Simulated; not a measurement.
PBE against CCSD(T) for [SeCl]+. Each level is taken at its own relaxed geometries (where no basis is named, def2-TZVP; correlated levels with the program's default frozen cores; DFT functionals carry a dispersion term only where D3 is named; B3LYP without a tag has the VWN-RPA local term).

The structure compared is the lowest at CCSD(T) among those that both levels reach and that pass the checks made (modes over 15 cm⁻¹, clear bonding, no singlet with degenerate open orbitals and, where defined, T1 under 0.022 for singlets or 0.03 for open shells and <S²> within 0.1 of the pure value). Its geometry at CCSD(T):

```xyz
2

Se    -0.5848    -0.6017    -0.5824
Cl     0.5848     0.6017     0.5824
```
Charge +1, spin multiplicity 3.

```json
[
 {"quantity": "mean Cl–Se bond of the triplet (Å)", "B3LYP/6-31G*": "2.068", "LDA/6-31G*": "2.050", "PBE": "(withheld)", "PBE0": "2.026", "CAM-B3LYP": "2.027", "MP2": "2.022", "CCSD(T)": "2.043"},
 {"quantity": "highest mode of the triplet (cm⁻¹)", "B3LYP/6-31G*": "505", "LDA/6-31G*": "518", "PBE": "(withheld)", "PBE0": "539", "CAM-B3LYP": "539", "MP2": "554", "CCSD(T)": "520"}
]
```

Question: Estimate the withheld PBE values from the levels shown.

Answer: 
- mean Cl–Se bond of the triplet (Å), PBE: 2.052
- highest mode of the triplet (cm⁻¹), PBE: 508

PBE − CCSD(T): mean Cl–Se bond of the triplet (Å) +0.009; highest mode of the triplet (cm⁻¹) -13.

Open shells are unrestricted. CCSD(T) started from a stationary point reached with r2SCANh/def2-TZVP; MP2 started from a stationary point reached with r2SCANh/def2-TZVP. Multiplicity 1 is left out (one determinant for a degenerate state at CCSD(T)). The multiplicity alone is fixed; the levels may sit in different spatial states. 

CCSD(T) is a level with limits of its own, so these are differences from it and not errors. Atoms up to krypton are treated without relativity. Differences are taken before rounding.
Like structures have the same bonds, angles within 12° and torsions within 30°; open shells and d-metal species must also agree within 0.045 Å and 12 % in the top mode, and such a diatomic may not be both longer by over 0.015 Å and stiffer by over 3 % at one level, to screen out the grossest mismatches of electronic state.
Bonds are judged by distance (1.2 times the sum of covalent radii, 1.32 for bridging hydrogen, 1.5 where pieces are held stiffly; atoms across a flat four-ring of two O, N, S or halogen bridges, and doubly bridged s-block atoms, are not joined).
